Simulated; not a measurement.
All-electron atom: Ds19+ in [Hg] 5f(5/2: 6, 7/2: 4) 6p(1/2: 1, 3/2: 0) (not the ground configuration).

Method: Dirac Kohn-Sham, PBE, spin-unpolarised, spherical densities, finite nucleus; Fermi nuclear charge, rms radius 6.05 fm (estimated from 0.836 A^(1/3) + 0.57 fm); computed with a radial shooting solver on a logarithmic mesh with Libxc functionals.

Energy parts (eV):
total: -1222876.20
kinetic: 1711785.43
electron-nucleus: -3317998.00
Hartree: 401321.71
exchange-correlation: -17985.34

Orbitals (lengths in bohr, moments of r in powers of bohr):
| orbital | occ. | eigenvalue (eV) | <1/r> | small-component weight |
|---|---|---|---|---|
| 1s1/2 | 2 | -182604.6 | 177.5 | 1.96e-01 |
| 2s1/2 | 2 | -37091.31 | 47.25 | 4.83e-02 |
| 2p1/2 | 2 | -36134.15 | 47.81 | 4.89e-02 |
| 2p3/2 | 4 | -26349.36 | 28.13 | 3.74e-02 |
| 3s1/2 | 2 | -10178.48 | 16.64 | 1.69e-02 |
| 3p1/2 | 2 | -9708.609 | 16.68 | 1.70e-02 |
| 3p3/2 | 4 | -7352.865 | 11.44 | 1.36e-02 |
| 3d3/2 | 4 | -6611.661 | 11.34 | 1.35e-02 |
| 3d5/2 | 6 | -6199.620 | 10.53 | 1.28e-02 |
| 4s1/2 | 2 | -3158.561 | 7.094 | 6.57e-03 |
| 4p1/2 | 2 | -2929.400 | 7.019 | 6.50e-03 |
| 4p3/2 | 4 | -2262.073 | 5.238 | 5.19e-03 |
| 4d3/2 | 4 | -1903.820 | 5.071 | 4.96e-03 |
| 4d5/2 | 6 | -1793.720 | 4.783 | 4.68e-03 |
| 4f5/2 | 6 | -1323.474 | 4.568 | 4.33e-03 |
| 4f7/2 | 8 | -1291.259 | 4.460 | 4.22e-03 |
| 5s1/2 | 2 | -1089.863 | 3.290 | 2.49e-03 |
| 5p1/2 | 2 | -987.9849 | 3.192 | 2.39e-03 |
| 5p3/2 | 4 | -795.8318 | 2.513 | 1.88e-03 |
| 5d3/2 | 4 | -645.3207 | 2.327 | 1.66e-03 |
| 5d5/2 | 6 | -616.7575 | 2.214 | 1.56e-03 |
| 6s1/2 | 2 | -473.5269 | 1.607 | 9.00e-04 |
| 5f5/2 | 6 | -436.3322 | 1.914 | 1.21e-03 |
| 6p1/2 | 1 | -432.4967 | 1.531 | 8.38e-04 |
| 5f7/2 | 4 | -429.7445 | 1.876 | 1.18e-03 |
| 6p3/2 | 0 | -376.0332 | 1.279 | 6.86e-04 |

The highest occupied level is 5f7/2 at -429.74 eV. The density falls to 0.001 e/bohr^3 at r = 1.88 bohr.

Cost: the run behind this took 0.15 s (wall time) on one thread (processor not recorded).
